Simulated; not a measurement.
Reactions of `CCc1ncc[nH]1`.

Calculated with an electronic-structure code (gas phase, PBE0-D4/def2-TZVP geometries, no zero-point term in ΔE). CBS: MP2 limit from def2 TZ/QZ plus the TZ coupled-cluster correction, frozen cores. This one scheme is used for every species. DFT in def2-TZVPP. def2 core potentials past Kr. For In, Mg outer-core shells are correlated without core-valence functions, which leaves a few kJ/mol of doubt a bond. One conformer a species, not always the lowest.

| reaction | revPBE-D4 (eV) | LDA (SPW92) (eV) | MP2/CBS(def2) (eV) |
| --- | --- | --- | --- |
| `CCc1ncc[nH]1` + `[F][InH][Cl]` → `C[CH2][In]([F])[Cl]` + `c1c[nH]cn1` | -0.02 | 0.05 | -0.13 |
| `CCc1ncc[nH]1` + CH₃NH₂ → `CNC` + `Cc1ncc[nH]1` | 0.23 | 0.19 | 0.31 |
| `CCc1ncc[nH]1` + `[OH][Mg][F]` → `C[O][Mg][F]` + `Cc1ncc[nH]1` | 0.56 | 0.55 | 0.69 |
| `CCc1ncc[nH]1` + `[OH][Al]([Cl])[Cl]` → `CC[O][Al]([Cl])[Cl]` + `c1c[nH]cn1` | 0.67 | 0.66 | 0.76 |

Q: Give the CCSD(T)/CBS values in the same order. (Estimate.)

A: the program gave: -0.09, 0.28, 0.62, 0.68 eV.

Largest T1 diagnostic: 0.015, for `[F][InH][Cl]`.

Wall times of runs on species here: PBE0-D4/def2-TZVP vibrational analysis (11 runs), 8 s to 3.7 min each. They ran on 2 to 4 threads of various AMD EPYC, Arm Neoverse and Intel Xeon processors (where recorded), plus one NVIDIA H100 GPU for one of the runs. Some shared hosts and GPUs; development build.
